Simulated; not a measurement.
Reactions of CH5NOSeSi (`N=C(O)[SiH2][SeH]`).

Computed with an electronic-structure code on PBE0-D4/def2-TZVP structures; ΔE is electronic, products minus reactants. CCSD(T)/CBS adds triple-zeta CCSD(T) − MP2 to the extrapolated MP2 energy (def2 sets, frozen cores). This one scheme is used for every species. Functionals use def2-TZVPP. Elements past krypton have def2 core potentials. For In, Se outer-core shells are correlated without core-valence functions, which leaves a few kJ/mol of doubt a bond. Scalar relativity is left out up to krypton. One conformer a species, not always the lowest.

| reaction | MP2/CBS(def2) (kcal/mol) | ωB97M-V (kcal/mol) | CCSD(T)/CBS(def2) (kcal/mol) |
| --- | --- | --- | --- |
| `N=C(O)[SiH2][SeH]` + `OPO` → `OP(O)[SeH]` + `N=C(O)[SiH3]` | 5.1 | 4.4 | 4.9 |
| `N=C(O)[SiH2][SeH]` + `[OH][InH2]` → `N=C(O)[O][InH2]` + `[SiH3][SeH]` | -1.5 | -4.1 | -2.5 |
| `N=C(O)[SiH2][SeH]` + `[NH2][AlH2]` → `N=C(O)[NH][AlH2]` + `[SiH3][SeH]` | -2.5 | -4.1 | -2.8 |
| `N=C(O)[SiH2][SeH]` + `C=CC=[Se]` → `C=CC(=[Se])[SeH]` + `N=C(O)[SiH3]` | 13.9 | 15.9 | 15.8 |
| `N=C(O)[SiH2][SeH]` + `N=CO` → `N=C[SiH2][SeH]` + `N=C(O)O` | 3.7 | 3.0 | 3.1 |
| `N=C(O)[SiH2][SeH]` + `N[SiH3]` → `[SiH3]N[SiH2][SeH]` + `N=CO` | -22.6 | -21.9 | -22.0 |
| `N=C(O)[SiH2][SeH]` + `C[O][AlH2]` → `C[O][AlH][SeH]` + `N=C(O)[SiH3]` | -18.8 | -18.5 | -19.0 |
| `N=C(O)[SiH2][SeH]` + `C[SiH3]` → `[SiH3]C[SeH]` + `N=C(O)[SiH3]` | 24.0 | 23.4 | 23.3 |
| `N=C(O)[SiH2][SeH]` + PH₃ → `P[SiH2][SeH]` + `N=CO` | -11.9 | -10.8 | -11.4 |
| `N=C(O)[SiH2][SeH]` + `[Cl][InH2]` → `[Cl][InH][SeH]` + `N=C(O)[SiH3]` | -17.0 | -15.1 | -16.5 |

Largest T1 diagnostic: 0.018, for `C=CC=[Se]`.

Wall times of runs on species here (4 to 11 atoms): PBE0-D4/def2-TZVPP single point (24 runs), 0.6 to 4.6 s each on 2 to 4 threads; PBE0-D4/def2-TZVP vibrational analysis (19 runs), 5.5 s to 3.8 min each on 2 to 4 threads, plus one NVIDIA H100 GPU for one of the runs. They ran on various AMD EPYC, Arm Neoverse and Intel Xeon processors (where recorded). Some hosts and some GPUs were shared, so the times are rough. The program was a development build.
